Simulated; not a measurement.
Consider the redistribution: `[CH3][GeH]([CH3])[C]#N` + `BN([SiH3])[SiH3]` → `[CH3][GeH2][C]#N` + `BN([SiH3])[SiH2]C`.

Computed with an electronic-structure code on PBE0-D4/def2-TZVP structures; ΔE is electronic, products minus reactants. CCSD(T)/CBS adds triple-zeta CCSD(T) − MP2 to the extrapolated MP2 energy (def2 sets, frozen cores). DFT in def2-TZVPP. B3LYP here is the variant with VWN-RPA as its local correlation; programs differ in this. HSE06 is defined as in plane-wave codes. For Ge outer-core shells are correlated without core-valence functions, which leaves a few kJ/mol of doubt a bond. Scalar relativity is left out up to krypton. One conformer a species, not always the lowest.

```tsv
level	ΔE (kJ/mol)	difference from CCSD(T)/CBS
LDA (SPW92)	-18.6	-7.5
PBE-D4	-14.9	-3.8
BHLYP-D4	-12.6	-1.5
CAM-B3LYP-D4	-13.8	-2.7
PBE-QIDH	-11.4	-0.3
r2SCAN	-14.8	-3.7
B3LYP	-11.9	-0.8
r2SCAN0	-14.2	-3.1
HSE06	-13.6	-2.5
BHLYP	-11.8	-0.7
CAM-B3LYP	-13.0	-1.9
LC-ωPBE	-14.1	-3.0
CCSD/def2-SVP	-11.4	-0.3
CCSD(T)/def2-SVP	-11.5	-0.4
MP2/def2-QZVPP	-9.1	2.0
MP2/CBS(def2)	-9.9	1.2
CCSD(T)/CBS	-11.1	0
```

Largest T1 diagnostic among the species: 0.013.

Leaving LDA and LC-ωPBE aside and taking each functional with its dispersion term where it has one, the values, not all of them listed here, spread over 9.7 kJ/mol, from B97M-V to B2PLYP. LDA lies −4.5 kJ/mol from PBE without D4.

CCSD(T)/CBS has its own doubt, a few kJ/mol and more with outer-core shells, so smaller differences from it don't rank the levels.

Wall-clock times of runs on species here (9 to 15 atoms): PBE-D4/def2-TZVPP single point (4 runs), 3.1 to 3.8 s each on 2 to 4 threads, plus one NVIDIA H100 GPU for one of the runs; PBE0-D4/def2-TZVP vibrational analysis (4 runs), 90 s to 4.5 min each on 2 to 4 threads, plus one NVIDIA H100 GPU for one of the runs. They ran on AMD EPYC 7R13 or Arm Neoverse N1 (where recorded). Some hosts and some GPUs were shared, so the times are rough. The program was a development build.
